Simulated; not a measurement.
(1) Predict a relaxed structure of NiI2(THF)2 (C₈H₁₆I₂NiO₂), charge 0, triplet, at r2SCAN-D4/def2-SVP.

## Answers

(1) 
```
atom    x (Å)    y (Å)    z (Å)
 Ni1   0.0214  -1.4155  -0.6204
  I2  -2.1105  -1.8688  -1.9097
  I3   2.1732  -2.6297  -0.0667
  O4  -0.6367  -0.6490   1.1118
  C5  -1.0208  -1.6622   2.0861
  C6  -2.1596  -1.0315   2.8712
  C7  -2.8233  -0.1452   1.8144
  C8  -1.6209   0.4222   1.0840
  H9  -0.1266  -1.9127   2.6749
 H10  -1.3509  -2.5580   1.5306
 H11  -2.8369  -1.7884   3.2936
 H12  -1.7685  -0.4203   3.7023
 H13  -3.4226  -0.7564   1.1192
 H14  -3.4681   0.6385   2.2393
 H15  -1.8051   0.6770   0.0303
 H16  -1.1838   1.2905   1.6087
 O17   0.6443   0.3953  -1.2163
 C18   1.0320   0.4434  -2.6200
 C19   2.1446   1.4774  -2.6784
 C20   2.8097   1.3074  -1.3103
 C21   1.6100   1.1169  -0.4016
 H22   0.1333   0.6868  -3.2047
 H23   1.3894  -0.5614  -2.9077
 H24   2.8285   1.3000  -3.5216
 H25   1.7271   2.4931  -2.7843
 H26   3.4327   0.3976  -1.2948
 H27   3.4324   2.1648  -1.0140
 H28   1.8072   0.5110   0.4946
 H29   1.1486   2.0774  -0.1106
```
Point group C2 (tolerance 0.1 Å). The metal has 4 neighbours: I 2.53 Å, I 2.53 Å, O 2.01 Å, O 2.01 Å. This is one stationary point.

In the def2 sets I takes a core potential; there is no spin–orbit coupling.

The r2SCAN-D4/def2-SVP relaxation behind this (29 atoms in its input) took 97 s of wall time on one NVIDIA H100 GPU, with 2 threads of AMD EPYC 7R13. Command: `dft run in.yaml --threads 2 --pin off --events-out ev --progress --plain --max-ram 32768MiB --backend cuda --devices 0, --max-vram 18GiB`. The host and GPU were shared, so the time is rough. The program was a development build.
